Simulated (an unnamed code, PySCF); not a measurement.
Complex: GeH4 (SMILES [GeH4]) (first 5 atoms) with CH6Si (SMILES C[SiH3]); geometry from B3LYP-D3(BJ)/def2-TZVP.
(charge 0, multiplicity 1):
```xyz
13

Ge     0.1870    -0.1501     0.2054
H      0.7029    -1.1953     1.2046
H      0.8688    -0.3583    -1.1547
H      0.4969     1.2577     0.7319
H     -1.3327    -0.3117     0.0450
C     -1.2805     0.3308     3.9096
Si     0.4707    -0.0694     4.4523
H     -1.4430     1.4097     3.8847
H     -2.0057    -0.1043     4.5997
H     -1.4884    -0.0651     2.9145
H      1.4607     0.5862     3.5652
H      0.7077    -1.5328     4.4161
H      0.7007     0.4073     5.8383
```

Interaction energies are E(AB) − E(A) − E(B) at the monomers' geometry in the complex; basis-set methods are counterpoise corrected.

Cores are frozen in the correlated methods. Filled d and f shells under p-block atoms count as core. CBS(a, b) extrapolates the correlation energy as X⁻³ and adds the Hartree–Fock energy of set b.

Programs: unnamed code (Gaussian basis) for Hartree–Fock, density functionals and correlated methods; PySCF for the dispersion terms.

```tsv
level	interaction energy (kJ/mol)
PBE-D3(BJ)/def2-TZVPPD	-6.0
BLYP-D3(BJ)/def2-TZVPPD	-5.8
revPBE-D4/def2-TZVPPD	-5.6
r2SCAN-D3(BJ)/def2-TZVPPD	-4.3
B3LYP-D3(BJ)/def2-TZVPPD	-6.1
PBE0-D4/def2-TZVPPD	-5.6
wB97M-V/def2-TZVPPD	-4.8
B2PLYP/def2-TZVPPD	[?]
MP2/CBS(def2-SVPD, def2-TZVPPD) + ΔCCSD(T)/def2-SVPD	[?]
```

**Question.** Some entries are withheld; supply them.

**Answer.** 
- B2PLYP/def2-TZVPPD, interaction energy (kJ/mol): 1.1
- MP2/CBS(def2-SVPD, def2-TZVPPD) + ΔCCSD(T)/def2-SVPD, interaction energy (kJ/mol): -3.9

The unnamed code is a program for electronic structure.
